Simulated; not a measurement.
All-electron atom: Tm3+ in [Xe] 4f12.

Calculated with a radial shooting solver on a logarithmic mesh with Libxc functionals: scalar-relativistic Kohn-Sham, r2SCAN, spin-polarised, spherical densities, finite nucleus; open shells are filled with parallel spins first (spin-orbit coupling, left out, can overturn this in heavy ions); meta-GGA in the generalised Kohn-Sham scheme; Fermi nuclear charge, rms radius 5.2256 fm.

Energy parts (eV):
| part | energy |
|---|---|
| total | -369144.49 |
| kinetic | 401181.91 |
| electron-nucleus | -905100.43 |
| Hartree | 142519.37 |
| exchange-correlation | -7745.34 |

Orbitals (lengths in bohr, moments of r in powers of bohr; r(90%) holds 90 % of the orbital's charge):
orbital,occ.,eigenvalue (eV),r(90%),<r^2>,<r>
1s up,1,-59392.32,0.0363,0.0005487,0.02001
1s down,1,-59392.31,0.0363,0.0005487,0.02001
2s up,1,-10071.98,0.131,0.008514,0.08486
2s down,1,-10071.98,0.131,0.008514,0.08486
2p up,3,-8893.832,0.123,0.006948,0.07542
2p down,3,-8893.822,0.123,0.006948,0.07542
3s up,1,-2299.568,0.324,0.05569,0.2207
3s down,1,-2298.361,0.323,0.05565,0.2206
3p up,3,-1941.032,0.329,0.05619,0.2201
3p down,3,-1939.823,0.329,0.05615,0.2201
3d up,5,-1497.796,0.311,0.04691,0.2000
3d down,5,-1496.870,0.311,0.04686,0.1999
4s up,1,-485.9864,0.714,0.2795,0.4977
4s down,1,-483.5051,0.714,0.2795,0.4977
4p up,3,-367.5150,0.767,0.3168,0.5278
4p down,3,-365.0595,0.767,0.3169,0.5279
4d up,5,-209.4348,0.856,0.3772,0.5701
4d down,5,-206.9941,0.857,0.3779,0.5706
4f up,7,-36.6383,1.27,0.7135,0.7414
4f down,5,-34.4363,1.29,0.7424,0.7532
5s up,1,-85.8819,1.74,1.637,1.207
5s down,1,-84.8380,1.75,1.658,1.215
5p up,3,-57.4976,2.04,2.221,1.402
5p down,3,-56.8041,2.06,2.253,1.412

The highest occupied level is 4f down at -34.436 eV. For comparison, the ionisation energy in NIST's Atomic Spectra Database is 42.41 eV (semi-empirical). In exact Kohn-Sham theory the highest level is minus the ionisation energy, but local and semilocal functionals leave it too shallow, through self-interaction and a potential that decays too fast; potentials with the right tail come closer. Summed over all electrons, <r^2> = 32.63 bohr^2, which gives a Langevin (diamagnetic) susceptibility term of -25.8 x 10^-6 cm^3/mol. Spin moment in Bohr magnetons: 2. The electron density at the nucleus is 1.002e+06 e/bohr^3 (large components only).

The run behind this took 0.2 s (wall time) on one thread of Arm Neoverse V2. The host was shared with other jobs, which can slow a run.
